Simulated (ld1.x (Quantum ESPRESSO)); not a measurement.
Xe: ultrasoft pseudisation with LDA (PZ), scalar-relativistic reference atom.

Input for ld1.x (Quantum ESPRESSO) 7.5:

```
&input
   title='Xe', zed=54., rel=1, dft='PZ', iswitch=3,
   config='[Xe] 5d-2',
   nld=3, rlderiv=2.40, eminld=-3.0, emaxld=5.0, deld=0.02
 /
 &inputp
   pseudotype=3, tm=.true., lloc=2,
   nlcc=.true., new_core_ps=.true., rcore=1.60,
   which_augfun='PSQ', rmatch_augfun_nc=.true.,
   file_pseudopw='Xe.UPF', file_wfcaegen='ae.wfc', file_wfcncgen='nc.wfc', file_beta='beta', file_chi='chi', file_wfcusgen='us.wfc'
 /
5
5S  1  0   2.00   0.00  1.55  1.85  0.0
5S  1  0   0.00   2.90  1.55  1.85  0.0
5P  2  1   6.00   0.00  1.85  2.20  0.0
5P  2  1   0.00  -0.25  1.85  2.20  0.0
5D  3  2  -2.00   0.30  2.20  2.20  0.0
 &test
   configts(1)='5s2 5p6'
 /
```

Command:

```bash
ld1.x < Xe.in > Xe.out
```

The program printed (shortened: banner, matrices, multipoles, cross overlaps and the repeated all-electron block are left out):

```
Program LD1 v.7.5
     --------------------------- All-electron run ----------------------------

     Xe
     scalar relativistic calculation

     atomic number is 54.00
     dft =PZ   lsd =0 sic =0 latt =0  beta=0.20 tr2=1.0E-14
     Exchange-correlation= PZ
                           (   1   1   0   0   0   0   0)
     mesh =1249 r(mesh) = 100.58629 a.u. xmin = -7.00 dx = 0.01250
     1 Ry =  13.60569312 eV, c = 137.03599908

     n l     nl                  e(Ry)          e(Ha)          e(eV)
     1 0     1S 1( 2.00)     -2523.6381     -1261.8190    -34335.8455
     2 0     2S 1( 2.00)      -392.8322      -196.4161     -5344.7537
     2 1     2P 1( 6.00)      -352.6763      -176.3381     -4798.4054
     3 0     3S 1( 2.00)       -80.3163       -40.1581     -1092.7587
     3 1     3P 1( 6.00)       -67.3462       -33.6731      -916.2918
     4 0     4S 1( 2.00)       -14.4783        -7.2392      -196.9875
     4 1     4P 1( 6.00)       -10.3650        -5.1825      -141.0224
     3 2     3D 1(10.00)       -48.0587       -24.0294      -653.8720
     5 0     5S 1( 2.00)        -1.4688        -0.7344       -19.9845
     5 1     5P 1( 6.00)        -0.6166        -0.3083        -8.3888
     4 2     4D 1(10.00)        -4.3695        -2.1847       -59.4494

     final scf error:  2.5E-15 reached in  32 iterations

     Etot =  -14882.725015 Ry,   -7441.362507 Ha, -202489.789387 eV

     Ekin =   15647.247394 Ry,    7823.623697 Ha,  212891.646265 eV
     Encl =  -36033.624585 Ry,  -18016.812293 Ha, -490262.438219 eV
     Eh   =    5864.856770 Ry,    2932.428385 Ha,   79795.441428 eV
     Exc  =    -361.204594 Ry,    -180.602297 Ha,   -4914.438861 eV

     normalization and overlap integrals

     s(1S/1S) =  1.000000  <r> =   0.0267  <r2> =    0.0010  r(max) =   0.0172
     s(2S/2S) =  1.000000  <r> =   0.1147  <r2> =    0.0155  r(max) =   0.0976
     s(2P/2P) =  1.000000  <r> =   0.1003  <r2> =    0.0123  r(max) =   0.0780
     s(3S/3S) =  1.000000  <r> =   0.3069  <r2> =    0.1076  r(max) =   0.2790
     s(3P/3P) =  1.000000  <r> =   0.3047  <r2> =    0.1077  r(max) =   0.2721
     s(4S/4S) =  1.000000  <r> =   0.7169  <r2> =    0.5808  r(max) =   0.6610
     s(4P/4P) =  1.000000  <r> =   0.7653  <r2> =    0.6673  r(max) =   0.6949
     s(3D/3D) =  1.000000  <r> =   0.2811  <r2> =    0.0934  r(max) =   0.2256
     s(5S/5S) =  1.000000  <r> =   1.8549  <r2> =    3.9008  r(max) =   1.6258
     s(5P/5P) =  1.000000  <r> =   2.3104  <r2> =    6.1694  r(max) =   1.9127
     s(4D/4D) =  1.000000  <r> =   0.8778  <r2> =    0.9004  r(max) =   0.7490

     ------------------------ End of All-electron run ------------------------

     --------------------- Generating US pseudopotential ---------------------

      Generating local pot.: lloc=2, matching radius rcloc =   2.2000

      Computing core charge for nlcc:

       r > 1.61 : true rho core
      Core charge pseudized with two Bessel functions
      Integrated core pseudo-charge :  10.19
      Wfc-us  5S rcutus= 1.842  Estimated cut-off energy=    13.87 Ry
      Wfc-us  5S rcutus= 1.842  Estimated cut-off energy=    23.95 Ry
      Wfc-us  5P rcutus= 2.195  Estimated cut-off energy=    16.04 Ry
      Wfc-us  5P rcutus= 2.195  Estimated cut-off energy=    16.79 Ry

     Q pseudized with Bessel functions
     Expected ecutrho=      86.7004 due to l1=  0   l2=  1

     ------------------- End of pseudopotential generation -------------------

     Computing logarithmic derivative in   2.41038
     Computing logarithmic derivative in   2.41038
     Computing the partial wave expansion
     R is outside the sphere for l=    0 j= 0.00
     R is outside the sphere for l=    0 j= 0.00
     R is outside the sphere for l=    1 j= 0.00
     R is outside the sphere for l=    1 j= 0.00
       no projector for channel:   2

     ---------------------- Testing the pseudopotential ----------------------

     Xe
     scalar relativistic calculation

     atomic number is 54.00   valence charge is  8.00
     dft =PZ   lsd =0 sic =0 latt =0  beta=0.20 tr2=1.0E-14
     mesh =1249 r(mesh) = 100.58629 xmin = -7.00 dx = 0.01250

     n l     nl             e AE (Ry)        e PS (Ry)    De AE-PS (Ry)
     1 0     5S   1( 2.00)       -1.46883       -1.46884        0.00000
     2 1     5P   1( 6.00)       -0.61657       -0.61657        0.00000

     eps = 3.2E-15  iter =  3

     Etot =  -14882.725015 Ry,   -7441.362507 Ha, -202489.789387 eV
     Etotps =   -48.245629 Ry,     -24.122814 Ha,    -656.415220 eV

     Ekin =      10.049228 Ry,       5.024614 Ha,     136.726718 eV
     Encl =     -58.221966 Ry,     -29.110983 Ha,    -792.150202 eV
     Ehrt =      26.295045 Ry,      13.147523 Ha,     357.762316 eV
     Ecxc =     -23.537807 Ry,     -11.768904 Ha,    -320.248182 eV
     (Ecc =     -16.520791 Ry,      -8.260395 Ha,    -224.776809 eV)
     Epseu=      -2.830129 Ry,      -1.415065 Ha,     -38.505869 eV

     ---------------------- End of pseudopotential test ----------------------
```

Generation and configuration tests took about 1.9 s on one core of a shared server CPU.
